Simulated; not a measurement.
Program: an electronic-structure code. Geometries: PBE0-D4/def2-TZVP. ΔE: electronic, gas phase. CCSD(T)/CBS is the MP2 limit (def2-TZVPP, def2-QZVPP) plus CCSD(T) − MP2 in def2-TZVPP, frozen cores. This one scheme is used for every species. One conformer a species, not always the lowest.

`[CH3][AlH][Cl]` + `CC[SiH](O)F` → `[CH3][Al]([Cl])[SiH](O)F` + ethane  (formal exchange of groups at the Al–H bond)

`[CH3][AlH][Cl]`:

```xyz
7

C    -0.326    0.600    0.645
Al    0.456   -0.664   -0.600
Cl   -0.512   -1.046   -2.429
H    -0.529    0.116    1.606
H    -1.259    1.029    0.275
H     0.370    1.419    0.851
H     1.799   -1.455   -0.347
```

`CC[SiH](O)F`:

Z-matrix (Å, degrees):
```
C
C 1 1.528
H 1 1.093 2 111.4
H 1 1.092 2 111.5 3 -120.0
H 1 1.092 2 111.5 3 119.7
Si 2 1.857 1 113.5 3 -59.1
H 2 1.097 1 110.7 3 178.7
H 2 1.096 1 110.6 3 62.1
F 6 1.602 2 107.4 1 178.5
O 6 1.635 2 113.2 1 -60.3
H 6 1.478 2 113.4 1 59.3
H 10 0.958 6 118.9 2 -54.3
```

`[CH3][Al]([Cl])[SiH](O)F`:

```xyz
11

C    -1.017   -1.759   -0.509
Al   -0.896    0.180   -0.455
Cl   -2.575    1.301   -1.065
Si    1.045    1.497    0.331
O     1.731    0.891    1.696
F     2.125    1.477   -0.865
H    -1.715   -2.098   -1.278
H    -1.386   -2.137    0.452
H    -0.046   -2.229   -0.689
H     0.789    2.921    0.655
H     1.944   -0.043    1.728
```

`CC`:

Z-matrix (Å, degrees):
```
C
C 1 1.519
H 1 1.093 2 111.4
H 1 1.093 2 111.4 3 120.0
H 1 1.093 2 111.4 3 -120.0
H 2 1.093 1 111.4 3 180.0
H 2 1.093 1 111.4 3 -60.0
H 2 1.093 1 111.4 3 60.0
```

```tsv
species	CCSD(T)/CBS(def2) energy (Eh)
`[CH3][AlH][Cl]`	-742.32416
`CC[SiH](O)F`	-544.49944
`[CH3][Al]([Cl])[SiH](O)F`	-1207.09802
`CC`	-79.71954
```

(1) Work out ΔE.

Largest T1 diagnostic among the species: 0.011.

## Answers

(1) ΔE = (-1207.09802) + (-79.71954) − (-742.32416) − (-544.49944) = 0.00604 Eh = +15.9 kJ/mol.

From PBE to PBE0 (25 % exact exchange), in def2-TZVPP and without D4, ΔE moves by +6.9 kJ/mol.

Wall-clock times of runs on species here (7 to 12 atoms): PBE0-D4/def2-TZVPP single point (4 runs), 0.65 to 3.1 s each on 2 to 4 threads; PBE0-D4/def2-TZVP relaxation (4 runs), 2.7 s to 2.3 min each on 2 to 4 threads; MP2/def2-QZVPP single point (3 runs), 11 to 27 s each on 2 to 4 threads; CCSD(T)/def2-TZVPP single point (4 runs), 6 s to 3.8 min each on 2 to 4 threads; PBE0-D4/def2-TZVP vibrational analysis (3 runs), 20 s to 2.9 min each on 2 to 4 threads; CCSD(T)/def2-QZVPP single point, 4.8 min on 2 threads. They ran on Arm Neoverse V1 or Intel Xeon 6975P-C (where recorded). Some hosts were shared, and the program was a development build.
